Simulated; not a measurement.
C₂H₅NTe, SMILES `C[Te]C=N`. Total charge 0; spin multiplicity 1. Te: def2 effective core potential. Geometry: relaxed with PBE0-D4/def2-TZVP. It is one conformer, not always the lowest.

```xyz
9

C     0.558    0.551   -1.570
Te    0.602   -1.290   -0.485
C    -0.397   -0.495    1.184
N    -0.651   -1.203    2.192
H     1.051    0.367   -2.524
H     1.103    1.319   -1.025
H    -0.472    0.854   -1.750
H    -0.655    0.566    1.067
H    -1.138   -0.669    2.912
```

**Question.** What is the dipole moment at B3LYP/def2-TZVPP? (Estimate.)

**Answer.** The calculation gave: 2.83 D, with components (-0.30, 2.62, -1.03) D in this frame, pointing from negative to positive charge.

**Question.** And with PBE, r2SCAN, ωB97M-V? (An estimate is asked.)

**Answer.** The program gave: PBE 2.77 D, r2SCAN 2.90 D, ωB97M-V 2.85 D.

**Question.** Give the Mulliken charges with B3LYP, ωB97M-V, r2SCAN in def2-TZVPP. (An estimate is asked.)

**Answer.** The calculation gave: 
```csv
atom,B3LYP,ωB97M-V,r2SCAN
C1,-0.50,-0.55,-0.37
Te2,0.26,0.24,0.20
C3,-0.15,-0.13,-0.06
N4,-0.25,-0.24,-0.32
H5,0.14,0.15,0.11
H6,0.14,0.16,0.11
H7,0.14,0.16,0.11
H8,0.08,0.10,0.05
H9,0.15,0.12,0.16
```

B3LYP here is the variant with VWN-RPA as its local correlation; programs differ in this.

Wall times of runs on this molecule (9 atoms): PBE0-D4/def2-TZVPP single point, 1.6 s; wB97M-V/def2-TZVPP single point, 6.5 s; PBE0-D4/def2-TZVP relaxation, 38 s. They ran on 4 threads of Arm Neoverse V2. The hosts were shared with other jobs. The program was a development build.
